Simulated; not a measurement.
Values are calculated unless marked as measured or tabulated.
All-electron atom: neutral curium in [Rn] 5f7 6d1 7s2.

Code: a radial shooting solver on a logarithmic mesh with Libxc functionals. Model: non-relativistic Kohn-Sham, PBEsol, spin-unpolarised, spherical densities, point nucleus; relativity is left out, which matters for an element this heavy.

Energy parts (eV):
total: -772570.48
kinetic: 772407.49
electron-nucleus: -1832762.13
Hartree: 300331.24
exchange-correlation: -12547.09

Orbitals (lengths in bohr, moments of r in powers of bohr; <r^-3> diverges for s and p1/2; r(max) is where P^2 peaks; r(90%) holds 90 % of the orbital's charge):
orbital  occ.  eigenvalue (eV)  r(90%)      <r^2>  <r^-3>   r(max)
1s          2        -109721.2  0.0280  0.0003313       -  0.01046
2s          2        -19198.10   0.101   0.005071       -  0.05652
2p          6        -18603.12  0.0894   0.003718   32130  0.04371
3s          2        -4907.004   0.238    0.03036       -   0.1524
3p          6        -4612.936   0.230    0.02763    7341   0.1426
3d         10        -4062.993   0.206    0.02081    1343   0.1109
4s          2        -1266.057   0.492     0.1344       -   0.3305
4p          6        -1128.231   0.495     0.1343    1935   0.3267
4d         10        -870.5463   0.499     0.1318   326.9   0.3135
4f         14        -511.7488   0.495     0.1208   86.23   0.2635
5s          2        -278.2450   0.992     0.5545       -   0.6714
5p          6        -223.3440    1.04     0.6005   480.7   0.6895
5d         10        -126.5295    1.17     0.7344   68.54   0.7339
6s          2         -39.5932    2.25      2.788       -    1.436
6p          6         -24.3115    2.57      3.560   74.05    1.571
5f          7         -14.8587    1.76      1.507   9.887   0.8754
6d          1          -3.6888    4.49      9.630   4.601    2.123
7s          2          -3.5813    6.55      22.78       -    3.883

The highest occupied level is 7s at -3.581 eV. For comparison, the ionisation energy in NIST's Atomic Spectra Database is 5.992 eV (measured). In exact Kohn-Sham theory the highest level is minus the ionisation energy, but local and semilocal functionals leave it too shallow, through self-interaction and a potential that decays too fast; potentials with the right tail come closer. Summed over all electrons, <r^2> = 109.3 bohr^2, which gives a Langevin (diamagnetic) susceptibility term of -86.6 x 10^-6 cm^3/mol. The electron density at the nucleus is 6.392e+05 e/bohr^3. The density falls to 0.001 e/bohr^3 at r = 5.49 bohr. Virial ratio -V/T = 2.00021.

Beside tabulated values, note that spin-unpolarised runs miss the spin-polarisation part of the exchange energy of open shells.

The calculation behind this needed 0.15 s of wall time on one thread (processor not recorded).
